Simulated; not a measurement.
# A rate constant, worked out

An elementary step of GeNH5, singlet (GeNH₅ ([NH2][GeH3]) → GeNH₃ ([NH][GeH2]) + H₂; Ge–H, N–H broken or loosened, H–H formed or tightened). The start structure is the reactant molecule, and the electronic barrier above it is 3.921 eV by CCSD(T) at an estimated basis limit (MP2 extrapolated from triple and quadruple zeta, plus CCSD(T) − MP2 in triple zeta). Program: an electronic-structure code. Basis: def2-TZVPP and def2-QZVPP. Cores are frozen in the correlated methods. Filled d shells of the heavier atoms are correlated. The def2 sets are not built for correlating such inner shells, so the correlated values are less sure here. Extrapolation: Hartree–Fock as exp(−7.88 √X), correlation as X^−2.97. Harmonic wavenumbers at PBE0-D4/def2-TZVP, in cm⁻¹:

Start: 173, 541, 575, 641, 710, 856, 883, 890, 946, 1585, 2102, 2165, 2170, 3555, 3646.

Saddle: 1643i, 331, 519, 554, 641, 764, 853, 883, 957, 1190, 1761, 1934, 2099, 2149, 3522.

Question: Work out the transition-state-theory rate constant at 700 K from these numbers alone (harmonic vibrations; rotation, path degeneracy and anharmonicity left out), and the Wigner tunnelling factor. Use 1 cm⁻¹ = 1.2398 × 10⁻⁴ eV and k_B = 8.617 × 10⁻⁵ eV/K.

Answer: Zero-point energies, half the sums: start 21438/2 cm⁻¹ = 1.3290 eV; saddle, real modes only, 18157/2 cm⁻¹ = 1.1256 eV.
Barrier with zero-point energy: 3.921 + 1.1256 − 1.3290 = 3.7176 eV.
k_BT = 0.06032 eV, so the barrier is 61.63 k_BT.
Vibrational partition functions from the zero-point level, ln q = −Σ ln(1 − exp(−hν/k_BT)): start 3.321, saddle 2.741.
k = (k_BT/h) exp(ln q‡ − ln q) exp(−E0/k_BT), with log₁₀(k_BT/h in s⁻¹) = 13.16: log₁₀ k = 13.16 + (-0.580 − 61.63)/2.3026 = -13.86, so k ≈ 1 × 10^(-14) s⁻¹.
Wigner factor: 1 + (hν‡/k_BT)²/24 = 1 + (3.38)²/24 = 1.48. A change of 1 kcal/mol (0.043 eV) in the barrier would change k by a factor of 2.1 at this temperature.

The T1 diagnostic stays at or below 0.018. The restricted Hartree–Fock reference is unstable towards an unrestricted one at one or more of these structures.

Labels in which every atom is bracketed show which atoms are joined, not bond orders.

For scale, one of the runs: CCSD(T)/def2-TZVPP, 149 basis functions, launched by `dft run in.yaml --threads 2 --pin off --events-out ev --progress --plain --max-ram 4352MiB`. Hardware: 2 CPU threads of an Arm Neoverse V1, shared host. Wall time 24 s; peak host memory 0.95 GiB.
